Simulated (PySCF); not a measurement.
Identify the unknown among the candidates.

All candidates are C5H5NO.

* Triplet: lowest triplet excitation (Tamm–Dancoff): 3.17 eV [TDA PBE0/def2-SVPD]
* Rotational structure: rotational constants A, B, C: 4.810, 2.424, 1.628 GHz [GFN2-xTB]
* Polarisability: 68.1 au [PBE0/def2-SVPD]
* UV, strongest line: among the 6 lowest singlet transitions: S6 at 6.37 eV (195 nm, f = 0.317) [TDDFT PBE0/def2-SVPD]
* 13C NMR: chemical shifts (computed TMS as zero) by class: 192.1 (1 C), 166.5 (1 C), 163.2 (1 C), 152.4 (1 C), 51.0 (1 C) ppm [GIAO PBE0/pcSseg-1]
* UV, first state: lowest singlet excitation: 3.58 eV (346 nm, f = 0.000) [TDDFT PBE0/def2-SVPD]
* Dipole: 4.45 D [PBE0/def2-SVPD]
* 1H NMR: chemical shifts (computed TMS as zero) by class: 12.14 (1 H), 8.24 (1 H), 8.20 (1 H), 3.27 (2 H) ppm [GIAO PBE0/pcSseg-1]
* NMR, other nuclei: isotropic shieldings of nuclei other than C and H, by class: -116 (1 N), -275 (1 O) ppm [GIAO PBE0/pcSseg-1]

Gas-phase values; electronic properties from PySCF, density fitting. Levels stand in brackets. One conformer (not necessarily the lowest) at the GFN2-xTB geometry, without solvent, vibrations or thermal averaging. NMR classes are plain means over equivalent atoms (diastereotopic ones count apart unless rotation or inversion swaps them), as if these changed places fast.

Task: Which candidate is it?
A. `N#C[C@H]1C=CCO1`
B. `[H]/N=C\C1=CCC1=O`
C. `CO[C@H]1C=C1C#N`
D. `N#CC/C=C/C=O`
E. `C#C/C=C\NC=O`

Result: B. It is `[H]/N=C\C1=CCC1=O`. Numbering: `[H]/[N:1]=[CH:2]\[C:3]1=[CH:4][CH2:5][C:6]1=[O:7]`. Its formula, C5H5NO, gives 4 degrees of unsaturation: 1 ring and 3 π bonds in the structure found. 5 carbons fall into 5 classes; from least to most shielded: ketone carbonyl carbon [C6] (192.1 ppm), alkene CH carbon [C4] (166.5 ppm), imine carbon [C2] (163.2 ppm), fully substituted alkene carbon [C3] (152.4 ppm), sp3 carbon next to a carbonyl [C5] (51.0 ppm). Hydrogen classes from least to most shielded: 1 H on an imine nitrogen, N1 (12.14 ppm), 1 H on an alkene CH carbon, C4 (8.24 ppm), 1 H on an imine carbon, C2 (8.20 ppm), 2 H on an sp3 carbon next to a carbonyl, C5 (3.27 ppm). The other shieldings belong to: -116 ppm, imine nitrogen [N1]; -275 ppm, ketone oxygen [O7]. S1 is mainly HOMO→LUMO (weight 0.92); the largest Löwdin shares of the orbital it empties are 0.28 on the ketone oxygen, 0.28 on the imine nitrogen, 0.10 on the imine carbon and 0.09 on the fully substituted alkene carbon, of the orbital it fills 0.36 on the alkene CH carbon, 0.15 on the fully substituted alkene carbon, 0.12 on the imine nitrogen and 0.10 on the ketone oxygen. The optimised geometry has point group Cs and is an asymmetric top.

The others, at the same levels:
- `CO[C@H]1C=C1C#N` fails: its computed 13C shifts are 140.1 (1 C), 122.1 (1 C), 115.5 (1 C), 60.2 (1 C), 58.6 (1 C) ppm, 1H shifts are 8.01 (1 H), 4.02 (1 H), 3.62 (3 H) ppm and lowest singlet excitation is 4.38 eV (283 nm, f = 0.000) (against 3.58 eV).
- `C#C/C=C\NC=O` fails: its computed 13C shifts are 158.5 (1 C), 141.3 (1 C), 95.2 (1 C), 91.0 (1 C), 82.2 (1 C) ppm, 1H shifts are 8.22 (1 H), 7.66 (1 H), 7.37 (1 H), 5.03 (1 H), 3.15 (1 H) ppm and lowest singlet excitation is 4.99 eV (249 nm, f = 0.526) (against 3.58 eV).
- `N#CC/C=C/C=O` fails: its computed 13C shifts are 195.9 (1 C), 153.2 (1 C), 144.2 (1 C), 119.3 (1 C), 23.6 (1 C) ppm, 1H shifts are 9.83 (1 H), 6.59 (1 H), 6.30 (1 H), 3.27 (2 H) ppm and rotational constant A is 11.513 GHz (against 4.810 GHz).
- `N#C[C@H]1C=CCO1` fails: its computed 13C shifts are 140.1 (1 C), 131.8 (1 C), 120.7 (1 C), 80.8 (1 C), 76.9 (1 C) ppm, 1H shifts are 6.28 (1 H), 5.89 (1 H), 5.54 (1 H), 5.16 (1 H), 5.10 (1 H) ppm and lowest singlet excitation is 6.17 eV (201 nm, f = 0.053) (against 3.58 eV).

Each candidate is one conformer, not necessarily the lowest. Dipoles, sizes and rotational constants follow the conformer. The torsions of the flexible species, by atom-mapped SMILES:
- `[H]/[N:1]=[CH:2]\[C:3]1=[CH:4][CH2:5][C:6]1=[O:7]`: N1–C2–C3–C4 180°
- `[CH3:1][O:2][C@H:3]1[CH:4]=[C:5]1[C:6]#[N:7]`: C1–O2–C3–C4 -145°
- `[CH:1]#[C:2]/[CH:3]=[CH:4]\[NH:5][CH:6]=[O:7]`: C3–C4–N5–C6 180°, C4–N5–C6–O7 0°
- `[N:1]#[C:2][CH2:3]/[CH:4]=[CH:5]/[CH:6]=[O:7]`: C2–C3–C4–C5 -122°, C4–C5–C6–O7 178°

Wall time of the runs with 12 atoms in the input: PBE0/pcSseg-1 NMR shielding (5 runs), 10 to 48 s each; TDDFT PBE0/def2-SVPD (5 runs), 15 to 65 s each. They ran on one thread of Intel Xeon 6975P-C or Intel Xeon Platinum 8581C (where recorded). This isn't a like-for-like benchmark. Some hosts were shared with other jobs, which can slow a run.
